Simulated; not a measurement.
Final energies of [H2Sb]+ in kcal/mol relative to the state "singlet", each level at its own relaxed geometry (unnamed code in def2-TZVP with def2 ECPs; open shells unrestricted; singlets unrestricted at PBE, unrestricted at r2SCAN, unrestricted at B3LYP (VWN5), unrestricted at PBE0). A few starts can't show that the lowest structure is among them.

The multiplicity alone is fixed; the levels may sit in different spatial states of the open shells. CCSD(T) was run as well and is left out as doubtful (T1 = 0.038).

The structure taken as zero, at PBE0/def2-TZVP with def2 ECPs:

```xyz
3

Sb     0.0191     0.8034     0.0231
H     -1.2196    -0.3728    -0.0145
H      1.2005    -0.4306    -0.0087
```
Charge +1, spin multiplicity 1.

```
state             ends at PBE0 as   PBE  r2SCAN  B3LYP (VWN5)  PBE0
-------  ------------------------  ----  ------  ------------  ----
singlet  bonds of the start (C2v)   0.0     0.0           0.0   0.0
triplet  bonds of the start (C2v)  27.3    22.3          29.4  25.4
```

Spin–orbit coupling is left out, which matters for heavy atoms.
